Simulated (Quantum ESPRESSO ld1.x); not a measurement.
One sound ld1.x (Quantum ESPRESSO 7.5) input for the zinc ion Zn+ gives E = -1795.722 hartree in 33 iterations:

```
 &input
    zed=30.0,
    iswitch=1,
    rel=2,
    dft='PBE',
    config='[Ar] 3d10 4s1',
    lsmall=.true.,
    prefix='ld1',
    max_out_wfc=37,
    file_charge='ld1.rho',
 /
```

Changed or added lines, one case at a time, and what came of them:

- rel=1 lsd=1 dft='PW91': silently wrong. The run ends normally, but in this build (ld1.x 7.5) Etot and Exc of a spin-polarised run lack the gradient corrections of exchange and correlation and come out near their LSDA values (nitrogen, PBE: -54.132 hartree against -54.536 from two other codes). The eigenvalues and orbitals are those of the GGA; the energies must not be used.
- lsd=1: refused. The program stops in ld1_readin with "local spin density and spin-orbit not allowed": spin polarisation goes with rel = 0 or 1 alone.
- dx=0.2: inaccurate. The radial step is too large to integrate the orbitals; the run ends without a warning, but the energy is off by -0.4901 hartree against the default mesh.
- cau_fact=28.16: crashed. The program stops in dirsol with "no classical turning point found": with c below Z the Dirac equation of a point nucleus has no 1s solution.
- tr2=1e-1: inaccurate. The cycle stops early, after 6 iterations, and the energy is off by -1.624 hartree against the sound run.
- dft='PBE0': silently wrong. The run ends normally but computes no exact exchange: ld1.x 7.5 accepts the name and uses a semilocal functional in its place (index line 6 4 8 4 0 0 0). The numbers are not those of the hybrid.
- rel=4: refused. The program stops in ld1_readin with "wrong rel": rel takes 0, 1 or 2.
